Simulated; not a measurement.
Input (wB97X/def2-TZVPD):

Input:
```yaml
crystal:
  periodic: [false, false, false]
  atoms:
    - {symbol: C, position_ang: [1.71586025, -0.61535623, -0.70207511]}
    - {symbol: Ge, position_ang: [-0.00029993, 0.00086406, 0.00187840]}
    - {symbol: C, position_ang: [-1.47721732, -0.22328738, -1.27515731]}
    - {symbol: N, position_ang: [-0.45325784, -1.01490590, 1.48084657]}
    - {symbol: N, position_ang: [0.28886294, 1.76027425, 0.53894295]}
    - {symbol: H, position_ang: [1.64059450, -1.65929585, -1.00468061]}
    - {symbol: H, position_ang: [2.01789322, -0.02082513, -1.56521559]}
    - {symbol: H, position_ang: [2.48390979, -0.52756061, 0.06620419]}
    - {symbol: H, position_ang: [-2.40611395, 0.16641151, -0.85657925]}
    - {symbol: H, position_ang: [-1.61686378, -1.27855819, -1.51174193]}
    - {symbol: H, position_ang: [-1.26393474, 0.31699392, -2.19780674]}
    - {symbol: H, position_ang: [0.06579089, -0.78559645, 2.31849731]}
    - {symbol: H, position_ang: [-1.43962915, -1.02032877, 1.70310355]}
    - {symbol: H, position_ang: [0.78318323, 2.33549539, -0.13121742]}
    - {symbol: H, position_ang: [-0.53632538, 2.25989765, 0.84419588]}
basis:
  gaussian:
    orbitals: def2-TZVPD
hamiltonian:
  xc: {name: wB97X}
```

Output:

```
Functional definition: wB97X
integrals: 0.41 GiB planned
1630 factors; their error is unknown
integrals: 0.45 GiB planned
595 factors; integrals over basis functions are off by at most 2.1e-6 eV
0.56 GiB of the device are held for the grids
2.37 GiB of device memory are held for the factors and their scratch space
mean field: 2.40 GiB planned
mean field evaluation 1: about -61727.7926 eV, gradient 7.7e1 eV
mean field evaluation 2: about -61730.2422 eV, gradient 7.1e1 eV
mean field evaluation 4: about -61738.8260 eV, gradient 1.8e0 eV
mean field evaluation 8: about -61738.8386 eV, gradient 1.8e-1 eV
mean field evaluation 16: about -61738.9593 eV, gradient 6.7e-4 eV
mean field -61738.95933915 eV, -2268.8649075443 hartree, gradient 5.5e-5 eV, S^2 0.000000; 0 other end points of the search recorded, 0 dependent functions left out
reference -61738.95929195 eV, -2268.8649058096 hartree; 34, 34 occupied and 258, 258 virtual orbitals, 1630 factors
Total energy: -61738.95929195 eV, -2268.8649058096 hartree
```
